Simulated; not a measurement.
Reactions of CH5OSbTe (`[CH3][Sb]([OH])[TeH]`).

Calculated with an electronic-structure code (gas phase, PBE0-D4/def2-TZVP geometries, no zero-point term in ΔE). CBS: MP2 limit from def2 TZ/QZ plus the TZ coupled-cluster correction, frozen cores. This one scheme is used for every species, atoms too. For atomizations the MP2-based limit and the directly extrapolated one differ by several kJ/mol either way, and by 10 to 25 for some Ge, Se and Sn compounds, so smaller differences from it don't rank the levels. Functionals use def2-TZVPP. Open shells (•) are unrestricted, without spin–orbit coupling. Spin–orbit coupling would lower the free atoms: a little for C, O; strongly for Te. Elements past krypton have def2 core potentials. Bonds to As, Ga, Sb, Te are less sure, by a few kJ/mol each and by 10 to 20 or more in all where they break to atoms, as the def2 sets lack core-valence functions. Scalar relativity is left out up to krypton. One conformer a species, not always the lowest.

| reaction | PBE0-D4 (kJ/mol) | CCSD(T)/CBS(def2) (kJ/mol) |
| --- | --- | --- |
| `[CH3][Sb]([OH])[TeH]` + CH₄ → `[CH3][Sb]([CH3])[OH]` + H₂Te | 121 | 116 |
| `[CH3][Sb]([OH])[TeH]` + `C=O` → `O=C[TeH]` + `[CH3][SbH][OH]` | 97 | 107 |
| `[CH3][Sb]([OH])[TeH]` + `N[AsH2]` → `N[AsH][TeH]` + `[CH3][SbH][OH]` | 32 | 38 |
| `[CH3][Sb]([OH])[TeH]` + `C=CC(=C)N` → `C=CC(=C)[TeH]` + `[CH3][Sb]([NH2])[OH]` | 97 | 75 |
| `[CH3][Sb]([OH])[TeH]` → C• + 5 H• + O• + Sb• + Te• | 2780 | 2827 |
| `[CH3][Sb]([OH])[TeH]` + H₂ → `[CH3][SbH][OH]` + H₂Te | 82 | 87 |
| `[CH3][Sb]([OH])[TeH]` + `[GaH3]` → `[CH3][Sb]([OH])[GaH2]` + H₂Te | 46 | 51 |
| `[CH3][Sb]([OH])[TeH]` + CH₃NH₂ → `NC[TeH]` + `[CH3][SbH][OH]` | 140 | 139 |
| `[CH3][Sb]([OH])[TeH]` + `C=CC` → `C=CC[TeH]` + `[CH3][SbH][OH]` | 139 | 136 |
| `[CH3][Sb]([OH])[TeH]` + `C[SiH2]C` → `C[SiH](C)[TeH]` + `[CH3][SbH][OH]` | 33 | 35 |

Largest T1 diagnostic: 0.016, for `O=C[TeH]`.

Wall times of runs on species here (2 to 12 atoms): PBE0-D4/def2-TZVPP single point (21 runs), 0.05 to 4.7 s each; PBE0-D4/def2-TZVP relaxation (21 runs), 0.15 to 64 s each; CCSD(T)/def2-TZVPP single point (21 runs), 0.1 s to 5.1 min each; PBE0-D4/def2-TZVP vibrational analysis (19 runs), 0.15 s to 3.2 min each. They ran on 2 to 4 threads of various Arm Neoverse and Intel Xeon processors (where recorded). Some hosts were shared, and the program was a development build.
